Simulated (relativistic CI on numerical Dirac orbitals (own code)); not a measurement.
Radial Dirac CI calculation of Ba XXXV: levels, rates and radial parameters.

Command:

```sh
python run_levels.py task.json out
```

Input:

```
atom Ba  Z=56  charge=34  electrons=22
nucleus A=138  rms_radius_fm=4.8378
hamiltonian dirac-coulomb  breit=on  qed=on  c_scale=1
orbitals kli  potential=per-configuration
slater_scale 1
correlation none
mixing on
configurations
  [Ar] 3d4
  [Ne] 3s2 3p5 3d5
  [Ne] 3s2 3p4 3d6
  [Ne] 3s 3p6 3d5
  [Ne] 3p6 3d6
  [Ne] 3s 3p5 3d6
  [Ar] 3d3 4s
  [Ar] 3d3 4p
  [Ne] 3s2 3p4 3d5 4s
  [Ar] 3d3 4d
  [Ne] 3s2 3p5 3d4 4s
  [Ar] 3d3 4f
  [Ne] 3s 3p5 3d5 4s
  [Ne] 3s2 3p5 3d4 4p
  [Ne] 3p6 3d5 4s
  [Ar] 3d2 4s2
  [Ne] 3p6 3d5 4p
  [Ar] 3d2 4s 4p
  [Ne] 3s 3p6 3d4 4p
  [Ar] 3d3 5s
end
```

Hardware: one thread of Neoverse-V2, on a shared host. Rates were computed among at most 500 levels.

(1) How large is the problem, and how long does it take?

## Answers

(1) 5725 determinants at the lowest M give 5725 levels; 145 SCF iterations in all; about 5.7 s of CPU and 0.28 GiB at the peak.
